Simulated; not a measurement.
Sg3+, configuration [Xe] 4f14 5d10 5f14 6s1 6p6 6d3 6f1 (not the ground configuration). All-electron calculation, Dirac Kohn-Sham, BLYP, spin-unpolarised, spherical densities, finite nucleus; open shells fill j = l - 1/2 first; Fermi nuclear charge, rms radius 5.97 fm (estimated from 0.836 A^(1/3) + 0.57 fm). Program: a radial shooting solver on a logarithmic mesh with Libxc functionals.

Normalised radial functions P(r) = r R(r) (large component), r in bohr:

```
   r/bohr * 6s1/2, o 6f5/2 (the largest magnitude, 1.18, reaches the edge; | marks zero, & curves that meet)
0.0005556                             o *
0.0007712                             o *
 0.001062                             o  *
 0.001474                             o  *
 0.002047                             o   *
 0.002819                             o   *
 0.003913                             o   *
 0.005388                             o   *
  0.00748                             o  *
   0.0103                             o*
   0.0143                           * o
  0.01985                         *   o
  0.02734                       *     o
  0.03795                         *   o
  0.05226                             o*
  0.07255                             |o     *
  0.09991                             |o     *
   0.1387                          *  | o
   0.1925                  *          | o
   0.2651                          *  |o
   0.3681                            o|            *
   0.5069                          o  |         *
   0.7036                *        o   |
    0.969  *                         o|
    1.345         *                   |  o
    1.867                      *      |      o
    2.572                            *|          o
     3.57                             *           o
    4.916                             *         o
    6.824                             *    o
    9.398                             *o
    13.05                             &
```

6s1/2: eigenvalue -125.86 eV, 5 radial nodes at r = 0.0116, 0.0498, 0.129, 0.281, 0.591 bohr, <r> = 1.07 bohr, 90 % of the charge inside 1.52 bohr. 6f5/2: eigenvalue -12.174 eV, 2 radial nodes at r = 0.324, 1.10 bohr, <r> = 3.92 bohr, 90 % of the charge inside 5.83 bohr.

Timing: the run behind this needed 0.2 s of wall time on one thread (processor not recorded).
